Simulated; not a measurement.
Neutral neptunium, 93 electrons, occupied as [Rn] 5f5 6d1 7s1 (not the ground configuration). All-electron calculation, scalar-relativistic Kohn-Sham, PBE, spin-unpolarised, spherical densities, point nucleus. Program: a radial shooting solver on a logarithmic mesh with Libxc functionals.

Local quantities along the radius. ELF = 1/(1 + alpha^2) is the electron localisation function; alpha = (tau - tau_W)/tau_unif compares the Pauli kinetic energy density with that of the uniform gas; s = |grad rho|/(2 (3 pi^2)^(1/3) rho^(4/3)) is the reduced gradient; r v_xc is r times the local exchange-correlation potential (hartree bohr); -r V(r) is the screened charge that the Kohn-Sham potential presents (atomic units). tau is taken from the large components.

| r (bohr) | ELF | alpha | s | r v_xc | -r V(r) |
|---|---|---|---|---|---|
| 0.001206 | 0.999 | 0.02257 | 0.8679 | -0.1854 | 92.25 |
| 0.001675 | 0.999 | 0.02766 | 0.7630 | -0.2186 | 91.93 |
| 0.002306 | 0.999 | 0.03578 | 0.6966 | -0.2598 | 91.50 |
| 0.003176 | 0.998 | 0.04995 | 0.6614 | -0.3091 | 90.92 |
| 0.004409 | 0.994 | 0.07797 | 0.6554 | -0.3653 | 90.12 |
| 0.006071 | 0.982 | 0.1367 | 0.6777 | -0.4207 | 89.08 |
| 0.008428 | 0.926 | 0.2822 | 0.7226 | -0.4701 | 87.68 |
| 0.01161 | 0.713 | 0.6347 | 0.7487 | -0.5042 | 85.89 |
| 0.01611 | 0.389 | 1.254 | 0.6348 | -0.5280 | 83.51 |
| 0.02219 | 0.374 | 1.294 | 0.3733 | -0.5902 | 80.57 |
| 0.0308 | 0.639 | 0.7515 | 0.2848 | -0.7499 | 76.84 |
| 0.04242 | 0.741 | 0.5916 | 0.3895 | -0.8739 | 72.33 |
| 0.05841 | 0.507 | 0.9869 | 0.4735 | -0.8980 | 66.89 |
| 0.08109 | 0.377 | 1.286 | 0.2608 | -0.9507 | 60.37 |
| 0.1117 | 0.672 | 0.6992 | 0.2492 | -1.192 | 53.25 |
| 0.155 | 0.557 | 0.8920 | 0.4505 | -1.213 | 45.24 |
| 0.2135 | 0.335 | 1.409 | 0.2228 | -1.184 | 37.05 |
| 0.2963 | 0.703 | 0.6505 | 0.2507 | -1.499 | 28.89 |
| 0.4081 | 0.527 | 0.9477 | 0.5315 | -1.384 | 21.69 |
| 0.5665 | 0.369 | 1.308 | 0.3406 | -1.238 | 15.55 |
| 0.7802 | 0.641 | 0.7487 | 0.4137 | -1.367 | 10.70 |
| 1.074 | 0.402 | 1.219 | 0.5584 | -1.212 | 6.844 |
| 1.492 | 0.494 | 1.012 | 0.5286 | -1.176 | 4.179 |
| 2.054 | 0.500 | 0.9992 | 0.8196 | -1.064 | 2.507 |
| 2.851 | 0.174 | 2.177 | 1.195 | -0.8210 | 1.467 |
| 3.927 | 0.113 | 2.800 | 1.224 | -0.7044 | 0.9667 |
| 5.451 | 0.124 | 2.660 | 1.775 | -0.6078 | 0.6834 |
| 7.507 | 0.028 | 5.850 | 3.367 | -0.4539 | 0.4683 |
| 10.42 | 0.002 | 25.07 | 7.588 | -0.3157 | 0.3173 |
| 14.35 | 0.000 | 141.3 | 20.41 | -0.1580 | 0.1581 |

On this mesh the ELF has minima near r = 0.019, 0.069, 0.21, 0.48, 1.3 bohr, which separate the shells, and maxima near 0.042 (0.74), 0.13 (0.70), 0.30 (0.70), 0.78 (0.64), 1.8 (0.56), 4.6 (0.14).

The run behind this took 0.62 s (wall time) on one thread of Arm Neoverse N1. The host was shared, so the time is rough.
